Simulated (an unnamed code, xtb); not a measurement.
**Relative energy of two structures of C2HNaSi−**

We compare X, a doublet given by its coordinates, with Y, a doublet given by its coordinates. Both are isolated ions in the gas phase, relaxed with PBE0-D3(BJ)/def2-SVPD.

X (Å):

```xyz
5

C    -1.2066    1.9374   -0.4604
C    -0.1328    1.5401   -1.1933
Na   -3.3392    1.9243    0.5887
Si    0.2422    3.1794   -0.5488
H     0.1077    0.6355   -1.7701
```

Close contacts (Å): C1–C2 1.36, C1–Na3 2.38, C1–Si4 1.91, C2–Si4 1.80, C2–H5 1.10.

Y (Å):

```xyz
5

C     0.0000    0.0000   -1.7663
C     0.0000    0.0000   -0.4997
Na    0.0000    0.0000    1.8917
Si    0.0000    0.0000   -3.5343
H     0.0000    0.0000    3.9086
```

Close contacts (Å): C1–C2 1.27, C1–Si4 1.77, C2–Na3 2.39, Na3–H5 2.02.

Task: Estimate E(Y) − E(X) at the level CCSD(T)/def2-SVPD.

Result: Calculated at CCSD(T)/def2-SVPD: E(Y) − E(X) = +19.2 kcal/mol, so structure X lies lower.

The same difference at several levels:

| level | geometry | E(Y) − E(X) (kcal/mol) | departure from the last row (kcal/mol) | job, with rough time for the two |
| --- | --- | --- | --- | --- |
| PBE0-D3(BJ)/def2-SVPD | PBE0-D3(BJ)/def2-SVPD | +26.3 | +7.1 | optimisation, 8.2 min |
| HF/def2-SVPD | PBE0-D3(BJ)/def2-SVPD | +16.5 | −2.7 | part of the CCSD(T) run |
| MP2/def2-SVPD | PBE0-D3(BJ)/def2-SVPD | +29.8 | +10.6 | part of the CCSD(T) run |
| CCSD(T)/def2-SVPD | PBE0-D3(BJ)/def2-SVPD | +19.2 |  | single point, 22 s |

None of the levels shown reverses the order. The largest departure from CCSD(T)/def2-SVPD is that of MP2/def2-SVPD, 10.6 kcal/mol. Levels run at GFN2-xTB geometries aren't shown. MP2 in a larger basis moves the difference by +1.2 kcal/mol, a step that isn't added because spin contamination makes open-shell MP2 unreliable in this search.

With harmonic frequencies from PBE0-D3(BJ)/def2-SVPD (ideal gas, rigid rotor, one conformer each, 298.15 K, 1 atm): the zero-point term adds −4.7 kcal/mol; ΔH is +15.4 and ΔG +15.0 kcal/mol.

Open shells are spin-unrestricted, with notable spin contamination under HF/def2-SVPD, MP2/def2-SVPD, CCSD(T)/def2-SVPD. The correlated steps freeze 8 core orbitals; the last core shell of Na is correlated, in a basis made for valence electrons. Programs: unnamed code; the last row on 2 threads of Arm Neoverse V1 on a shared host.
